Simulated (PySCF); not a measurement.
Species: C4HFNO2 (doublet state).
Structure used (GFN2-xTB), in Å, numbered top down from 1:
```xyz
9
C4HFNO2 angstrom
N     -2.400    1.929   -0.192
C     -1.528    1.188   -0.191
C     -0.493    0.212   -0.191
C     -0.685   -1.098   -0.157
F     -1.800   -1.778   -0.117
O      0.799    0.728   -0.230
C      1.768   -0.165   -0.228
O      1.611   -1.353   -0.196
H      2.742    0.343   -0.260
```

The hyperfine couplings belong to this conformer and change with its torsions.

As a line formula: `C(#N)/C(=[C]\F)OC=O` [radical].

Computed, not measured: PySCF 2.14.0, UKS B3LYP, pcH-1 on C F H N O, non-relativistic, mean-field spin-orbit, GIAO. Isolated species at its GFN2-xTB geometry (one conformer only). Couplings are sensitive to structure, and on GFN2-xTB geometries they can be far from those on DFT ones. No stability test was run, so a lower SCF solution isn't excluded.

Principal values of hyperfine tensors in MHz (contact and dipolar terms together), for some of the nuclei:

| atom | isotope | A1 | A2 | A3 |
| --- | --- | --- | --- | --- |
| C4 | 13C | 628.38 | 659.21 | 833.88 |
| F5 | 19F | 91.86 | 168.95 | 830.65 |
| O8 | 17O | -119.61 | -49.46 | -47.76 |
| C3 | 13C | 33.14 | 56.43 | 81.04 |
| H9 | 1H | 31.78 | 32.36 | 37.27 |
| C7 | 13C | -14.95 | -11.14 | -7.41 |
| O6 | 17O | 0.85 | 8.93 | 12.95 |
| N1 | 14N | -3.65 | 0.71 | 2.98 |

Q: Split each tensor into its isotropic and traceless parts, and turn a_iso into mT with g = 2.0026.

A: a_iso is a third of the trace, T = A − a_iso, and a(mT) = a(MHz)/(g × 13.996).

| atom | a_iso (MHz) | a_iso (mT) | T1 | T2 | T3 |
| --- | --- | --- | --- | --- | --- |
| C4 | 707.16 | 25.230 | -78.78 | -47.95 | 126.72 |
| F5 | 363.82 | 12.981 | -271.96 | -194.87 | 466.83 |
| O8 | -72.28 | -2.579 | -47.33 | 22.82 | 24.52 |
| C3 | 56.87 | 2.029 | -23.73 | -0.44 | 24.17 |
| H9 | 33.80 | 1.206 | -2.02 | -1.44 | 3.46 |
| C7 | -11.17 | -0.398 | -3.79 | 0.03 | 3.76 |
| O6 | 7.58 | 0.270 | -6.73 | 1.35 | 5.37 |
| N1 | 0.01 | 0.000 | -3.66 | 0.70 | 2.97 |

Q: What spin density at the nucleus of O6 lies behind its contact coupling (g_N = -0.75752)?

A: a_FC = 800.24 MHz bohr³ × g_N × ρ(0)/(2S). With a_FC = 7.58 MHz and 2S = 1, ρ(0) = -0.0125 bohr⁻³. The nuclear moment is negative, so coupling and spin density have opposite signs.

Q: C2 (13C, g_N = 1.40482) isn't in the table. Its spin density at the nucleus is 0.04813 bohr⁻³. What is its contact coupling?

A: By the same relation, a_FC = 54.1 MHz. Its full tensor has the principal values 50.79, 53.71, 57.81 MHz.

Q: Name the largest traceless tensor T of the table and describe it.

A: F5: -272.0, -194.9, 466.8 MHz, rhombic: the two smaller values differ by 17 % of the largest.

On one thread of an AMD EPYC 9B45, no GPU, on a shared host, this took 18 s (with the writing of density and orbital grids) and 0.73 GiB of memory at its peak.
